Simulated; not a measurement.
Consider the formal exchange of groups at a B–Si bond: `B[SiH](C)CF` + `CC[SiH2]F` → `B[SiH](F)CC` + `C[SiH2]CF`.

Computed with an electronic-structure code on PBE0-D4/def2-TZVP structures; ΔE is electronic, products minus reactants. CCSD(T)/CBS adds triple-zeta CCSD(T) − MP2 to the extrapolated MP2 energy (def2 sets, frozen cores). This one scheme is used for every species. DFT in def2-TZVPP. Each species was taken in one conformer, which may not be the lowest.

```csv
level,ΔE (eV)
r2SCAN-D4,0.01
PBE,0.01
r2SCAN,0.01
HF/def2-TZVPP,0.02
MP2/def2-TZVPP,0.04
HF/def2-QZVPP,0.02
HF/CBS(def2),0.02
MP2/CBS(def2),0.04
```

(1) What does CCSD(T)/CBS give? (Estimate.)

Largest T1 diagnostic among the species: 0.011.

Results:

(1) The program gave: +0.03 eV. The listed levels differ from it by -0.02, -0.02, -0.02, -0.01, 0.01, -0.01, -0.01, 0.01 eV.

CCSD(T)/CBS has its own doubt, a few kJ/mol and more with outer-core shells, so smaller differences from it don't rank the levels.

Wall-clock times of runs on species here: CCSD(T)/def2-TZVPP single point (4 runs), 7.5 s to 8.8 min each. They ran on 2 to 4 threads of various AMD EPYC and Arm Neoverse processors, plus one NVIDIA H100 GPU for one of the runs. Shared hosts and GPUs; development build.
